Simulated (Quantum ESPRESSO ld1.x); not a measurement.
Q: All-electron atom: Pu89+ in [He] 2s2 2p1. All-electron calculation, Dirac Kohn-Sham, PW91, spin-unpolarised, spherical densities, point nucleus; open shells are shared between the two j in proportion to 2j + 1. Program: ld1.x of Quantum ESPRESSO 7.5. Some entries of the table are withheld. Estimate them.

orbital      occ.  eigenvalue (hartree)  <r> (bohr)
1s1/2           2                   (1)     0.01316
2s1/2           2              -1237.37     0.05286
2p1/2    0.333333              -1222.74         (2)
2p3/2    0.666667              -1051.53         (3)
3s1/2           0              -521.304         (4)
3p1/2           0                   (5)         (6)
3p3/2           0                   (7)         (8)

A: 
(1) 1s1/2 eigenvalue (hartree): -4940.52
(2) 2p1/2 <r> (bohr): 0.04239
(3) 2p3/2 <r> (bohr): 0.05218
(4) 3s1/2 <r> (bohr): 0.1267
(5) 3p1/2 eigenvalue (hartree): -516.698
(6) 3p1/2 <r> (bohr): 0.1167
(7) 3p3/2 eigenvalue (hartree): -466.571
(8) 3p3/2 <r> (bohr): 0.1309

The run behind this needed 0.6 s of wall time on one thread of Intel Xeon at 2.6 GHz. The host was shared with other jobs, which can slow a run.
